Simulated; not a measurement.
Consider the formal exchange of groups at a B–Si bond: `NB[SiH2]Cl` + `CBC` → `CB(C)BN` + `[SiH3]Cl`.

Isolated molecules relaxed with PBE0-D4/def2-TZVP; ΔE leaves out vibrations. CCSD(T)/CBS adds triple-zeta CCSD(T) − MP2 to the extrapolated MP2 energy (def2 sets, frozen cores). This one scheme is used for every species. One conformer a species, not always the lowest.

| species | CCSD(T)/CBS(def2) energy (Eh) |
| --- | --- |
| `NB[SiH2]Cl` | -831.44314 |
| `CBC` | -105.11307 |
| `CB(C)BN` | -185.85427 |
| `[SiH3]Cl` | -750.69636 |

**Question.** Work out ΔE.

**Answer.** ΔE = (-185.85427) + (-750.69636) − (-831.44314) − (-105.11307) = 0.00558 Eh = +14.7 kJ/mol.

Largest T1 diagnostic among the species: 0.012.

Wall times of runs on species here: PBE0-D4/def2-TZVP vibrational analysis (3 runs), 13 s to 2 min each. They ran on 2 threads of Arm Neoverse V2 (where recorded). Some shared hosts; development build.
